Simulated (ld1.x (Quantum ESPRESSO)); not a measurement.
**PBEsol RRKJ dataset for ruthenium, fully relativistic all-electron reference.**

ld1.x (Quantum ESPRESSO) 7.5 input, shortened:

```
&input
   title='Ru', zed=44., rel=2, dft='PBESOL', iswitch=3,
   config='[Kr] 4d7 4f-2 5s1 5p0', rel_dist='average'
 /
 &inputp
   pseudotype=2, tm=.false., rho0=0.005, lloc=-1, rcloc=1.00,
   nlcc=.false.
 /
4
4S  1  0   2.00   0.00  1.15  1.15  0.0
4P  2  1   6.00   0.00  0.40  0.40  0.0
4D  3  2   7.00   0.00  1.65  1.65  0.0
4F  4  3  -2.00   0.10  1.50  1.50  0.0
 &test
   configts(1)='4s2 4p6 4d7 5s1 5p0'
 /
```

Open shells are filled in proportion to 2j + 1 (rel_dist='average').

Occupied shells without a wave of their own: 5s. They enter only through the test configuration that unscreens the potential.

All-electron outer shells of the reference configuration (PBEsol, scalar-relativistic, ld1.x):

```tsv
shell	level (eV)	outermost node (bohr)	outermost maximum (bohr)
3p	-446.95	0.16	0.36
3d	-273.13	–	0.30
4s	-76.31	0.48	0.92
4p	-46.38	0.49	0.98
4d	-5.22	0.48	1.21
5s	-4.27	1.24	2.73
5p	-0.87	1.41	3.87
```

(1) Does this generation succeed?

Results:

(1) No. ld1.x (Quantum ESPRESSO) 7.5 stopped with "run_pseudo: Errors in PS-KS equation": the pseudo-atom solver did not find the valence states with the expected number of nodes, which is the usual sign of a ghost state. The 4p radius of 0.40 bohr lies inside the outermost node of the all-electron wave at 0.49 bohr. Before that it printed "Warning: n=2, l=1 expected 0 nodes, found 1".

The calculation behind this lasted 0.58 s of wall time on one thread (processor not recorded).
